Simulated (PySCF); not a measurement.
ZnCl, SMILES [Zn+][Cl], charge +1. Atoms are numbered in the order given.

```xyz
2

Zn     0.0000     0.0000    -0.7430
Cl     0.0000     0.0000     1.3112
```
Charge +1, spin multiplicity 1.

Geometry: PBE0-D3(BJ)/def2-TZVP. The multiplicity is an assumed one; other spin states were not compared.

Method: HF/def2-TZVPD (PySCF).

Mulliken values depend strongly on the basis, most of all with diffuse functions as here. ESP charges are fitted to the potential on shells at 1.4 to 2.0 van der Waals radii. Atomic charges (e):

| atom | ESP fit | IAO | meta-Löwdin | Mulliken |
|---|---|---|---|---|
| Zn1 | 1.38 | 1.59 | 1.53 | 1.13 |
| Cl2 | -0.38 | -0.59 | -0.53 | -0.13 |
